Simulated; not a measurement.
Here is a job for the program.
Input:
```yaml
crystal:
  periodic: [false, false, false]
  atoms:
    - {symbol: C, position_ang: [0.00179213, -0.00082963, 0.34805219]}
    - {symbol: C, position_ang: [0.00811735, -0.00375776, 1.57647903]}
    - {symbol: C, position_ang: [-0.00588691, 0.00272522, -1.14330257]}
    - {symbol: H, position_ang: [0.03963094, 1.02847941, -1.56026013]}
    - {symbol: H, position_ang: [0.85557099, -0.54993143, -1.56822380]}
    - {symbol: H, position_ang: [-0.91933737, -0.46737496, -1.55888795]}
basis:
  gaussian:
    orbitals: STO-3G
    fitting: {mean_field: cc-pVTZ-JKFIT, correlation: cc-pVTZ-RIFIT}
total_charge: -1
magnetization: {spin_polarized: false}
correlation: {method: ccsd}
```

### Question
What does this run give for the coupled-cluster correlation energy (without the perturbative part), total energy, MP2 correlation energy, T1 diagnostic?

### Answer

```json
{
 "coupled-cluster correlation energy (without the perturbative part)": "-0.2144 Eh",
 "total_energy": "-113.8675 Eh",
 "MP2 correlation energy": "-0.1881 Eh",
 "T1 diagnostic": "0.010"
}
```

A gas-phase anion may not be bound at this level; its values then depend on the basis.
